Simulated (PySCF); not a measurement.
BaF$_{2}$, charge +2, singlet, at a GFN2-xTB geometry of the parent state (such geometries of metal compounds can be far from the true shape) (a state made from the parent by changing its charge) (core potentials on Ba); PySCF with DF-HF/def2-TZVP.

The PySCF input:
```python
from pyscf import gto, scf

mol = gto.Mole()
mol.atom = '''
    Ba    0.24590842    0.26552386    0.24588166
    F    -0.97404066    0.32198531   -1.79572217
    F    -0.55605617   -1.97413376    0.26579181
'''
mol.basis = 'def2-tzvp'
mol.ecp = {'Ba': 'def2-tzvp'}
mol.charge = 2
mol.verbose = 3
mol.build()

mf = scf.RHF(mol)
mf = mf.density_fit(auxbasis='def2-universal-jkfit')
mf.kernel()
mf.analyze()
```

Output, abridged:

```
converged SCF energy = -223.034172798426
**** MO energy ****
MO #1   energy= -26.8694969203774  occ= 2
MO #2   energy= -26.8694776607388  occ= 2
MO #3   energy= -2.08257079187607  occ= 2
MO #4   energy= -2.0409035348564   occ= 2
MO #5   energy= -2.01503852662122  occ= 2
MO #6   energy= -1.34573179729487  occ= 2
MO #7   energy= -1.34345567157368  occ= 2
MO #8   energy= -1.33915870632005  occ= 2
MO #9   energy= -1.17002984075623  occ= 2
MO #10  energy= -1.16479551201433  occ= 2
MO #11  energy= -1.16339005934018  occ= 2
MO #12  energy= -1.1586732538793   occ= 2
MO #13  energy= -0.910548441476905 occ= 2
MO #14  energy= -0.717337889018385 occ= 0
MO #15  energy= -0.324079689974059 occ= 0
MO #16  energy= -0.2932949721678   occ= 0
MO #17  energy= -0.293254960729646 occ= 0
MO #18  energy= -0.284502067133128 occ= 0
MO #19  energy= -0.277441758275007 occ= 0
MO #20  energy= -0.260532408489674 occ= 0
MO #21  energy= -0.241952668417836 occ= 0

WARN: System has nonzero charge 2; the dipole moment is origin-dependent.
Location of origin: [0. 0. 0.]

Dipole moment(X, Y, Z, Debye):  1.85653,  2.00462,  1.85632
```
